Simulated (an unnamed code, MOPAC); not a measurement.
Dimer: H2O (SMILES O) (first 3 atoms) with CHF3 (SMILES FC(F)F); geometry from B3LYP-D3(BJ)/def2-TZVP, rigid monomers moved along the line of their centres of mass till O1···H8 is 1.97 Å.
(charge 0, multiplicity 1):
```csv
atom,x (Å),y (Å),z (Å)
O,0.2083,-0.0571,0.0333
H,0.3308,0.7735,-0.4386
H,0.6940,-0.7178,-0.4716
F,0.6137,1.1428,3.4488
C,0.2222,-0.0875,3.0712
F,-0.9011,-0.3912,3.7432
F,1.1775,-0.9590,3.4415
H,0.0620,-0.1264,1.9947
```

Monomers are frozen at their geometry in the pair; levels with a basis set take the counterpoise correction.

Cores are frozen in the correlated methods. CBS(a, b) extrapolates the correlation energy as X⁻³ and adds the Hartree–Fock energy of set b. The state that PM3 reach isn't checked.

Run with the unnamed code; MOPAC for PM3 (differences of heats of formation). Values without a source in brackets are computed.

Question: What is the computed interaction energy (PM3)?

Answer: -2.7 kcal/mol
